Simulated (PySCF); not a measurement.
Electron correlation in Ds(93+) (darmstadtium, charge +93)

Starting occupation: [Ne] 3s2 3p5, 3p1/2 with m_j = +1/2, 3p3/2 with m_j = -3/2, -1/2, +1/2, +3/2. Computed with PySCF 2.14 in an even-tempered Gaussian basis (17 s from 44 bohr⁻², ratio 2.4; 15 p from 58 bohr⁻², ratio 2.4; 4 d from 200 bohr⁻², ratio 2.6; 4 f from 290 bohr⁻², ratio 2.6), with X2C-1e with screened-nucleus spin-orbit coupling, Gaussian nucleus. Frozen: 1s2; 15 electrons correlated; the 44 highest virtual spinors left out.

MP2 pair energies summed by pair of shells (mhartree):

| pair | energy | share (%) |
| --- | --- | --- |
| 3p3/2-3p3/2 | -97.71 | 12.6 |
| 2p1/2-2p3/2 | -96.83 | 12.5 |
| 2p3/2-2p3/2 | -90.71 | 11.7 |
| 3p3/2-3s1/2 | -66.76 | 8.6 |
| 2p3/2-3p3/2 | -64.10 | 8.3 |
| 3p1/2-3p3/2 | -50.01 | 6.4 |
| 2p3/2-2s1/2 | -45.09 | 5.8 |
| 2p1/2-2s1/2 | -34.12 | 4.4 |
| 2p1/2-3p3/2 | -31.07 | 4.0 |
| 2p3/2-3s1/2 | -30.28 | 3.9 |
| 2p1/2-2p1/2 | -27.92 | 3.6 |
| 3p1/2-3s1/2 | -25.19 | 3.2 |
| 2p3/2-3p1/2 | -24.78 | 3.2 |
| 2s1/2-2s1/2 | -17.51 | 2.3 |
| 2s1/2-3p3/2 | -16.13 | 2.1 |
| 2p1/2-3s1/2 | -15.56 | 2.0 |
| 3s1/2-3s1/2 | -13.57 | 1.7 |
| 2s1/2-3s1/2 | -11.50 | 1.5 |
| 2p1/2-3p1/2 | -9.65 | 1.2 |
| 2s1/2-3p1/2 | -7.46 | 1.0 |

Total MP2 correlation energy: -775.98 mhartree.

At this charge the one-electron X2C treatment keeps the bare 1/r₁₂, with no two-electron picture change or Breit term. The effect here is smaller than on the frozen 1s shell.

The PySCF run behind this took 1.8 s of wall time on one thread of Arm Neoverse V2. The host was shared with other jobs, which can slow a run. Work shared with other runs, such as the integrals, isn't counted.
